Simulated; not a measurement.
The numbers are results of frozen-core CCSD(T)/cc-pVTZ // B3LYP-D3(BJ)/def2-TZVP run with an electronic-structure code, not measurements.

Input:
```yaml
crystal:
  periodic: [false, false, false]
  atoms:
    - { symbol: B, position_ang: [0.117188, -1.713195, -0.334438] }
    - { symbol: B, position_ang: [-0.944007, -0.67198, 0.271657] }
    - { symbol: N, position_ang: [-0.604942, 0.641405, 0.03797] }
    - { symbol: B, position_ang: [0.662397, -0.087116, 0.109583] }
    - { symbol: H, position_ang: [-0.981678, 1.490037, -0.357384] }
    - { symbol: H, position_ang: [1.751041, 0.340848, 0.272612] }
basis:
  gaussian: { orbitals: cc-pVTZ }
correlation:
  method: ccsd_t
```

Output:

```
WARN dft: RAYON_NUM_THREADS=2 ignored (pool sized by the plan → 2); use --threads N
Functional definition: HF
868 factors; integrals over basis functions are off by at most 1.1e-3 eV
mean field evaluation 1: about -3522.1267 eV, gradient 3.1e1 eV
mean field evaluation 2: about -3522.1287 eV, gradient 3.1e1 eV
mean field evaluation 4: about -3524.7877 eV, gradient 4.6e0 eV
mean field evaluation 8: about -3524.9209 eV, gradient 2.9e-1 eV
mean field evaluation 16: about -3523.9890 eV, gradient 1.9e1 eV
mean field evaluation 32: about -3521.2239 eV, gradient 2.5e0 eV
mean field evaluation 64: about -3521.2603 eV, gradient 2.9e0 eV
mean field -3524.92347597 eV, -129.5385484630 hartree, gradient 3.0e-6 eV, S^2 0.000000; 1 other end points of the search recorded, 0 dependent functions left out; unrestricted orbitals would lower it
4 core orbitals not correlated
reference -3524.92347597 eV, -129.5385484630 hartree; 8, 8 occupied and 136, 136 virtual orbitals, 868 factors
second order -13.10783916 eV of doubles, -0.00000000 eV of singles
cycle   1  -13.26921967 eV  change   -1.6e-1 eV  update   1.2e-1
cycle   2  -13.72712014 eV  change   -4.6e-1 eV  update   4.5e-2
cycle   3  -13.88337257 eV  change   -1.6e-1 eV  update   3.3e-2
cycle   4  -13.86494378 eV  change    1.8e-2 eV  update   1.4e-2
cycle   5  -13.86821880 eV  change   -3.3e-3 eV  update   8.7e-3
cycle   6  -13.87234664 eV  change   -4.1e-3 eV  update   5.1e-3
cycle   7  -13.87005924 eV  change    2.3e-3 eV  update   3.2e-3
cycle   8  -13.87180946 eV  change   -1.8e-3 eV  update   1.7e-3
cycle   9  -13.87177256 eV  change    3.7e-5 eV  update   6.0e-4
cycle  10  -13.87118186 eV  change    5.9e-4 eV  update   2.4e-4
cycle  11  -13.87141042 eV  change   -2.3e-4 eV  update   1.3e-4
cycle  12  -13.87139137 eV  change    1.9e-5 eV  update   6.0e-5
cycle  13  -13.87145145 eV  change   -6.0e-5 eV  update   3.4e-5
cycle  14  -13.87145110 eV  change    3.4e-7 eV  update   2.0e-5
cycle  15  -13.87143082 eV  change    2.0e-5 eV  update   1.0e-5
cycle  16  -13.87143115 eV  change   -3.3e-7 eV  update   5.5e-6
perturbative correction -0.83775640 eV, -0.0307869797 hartree
Total energy: -3539.63266351 eV, -130.0791011349 hartree
```

Cost: roughly 60 core-seconds.
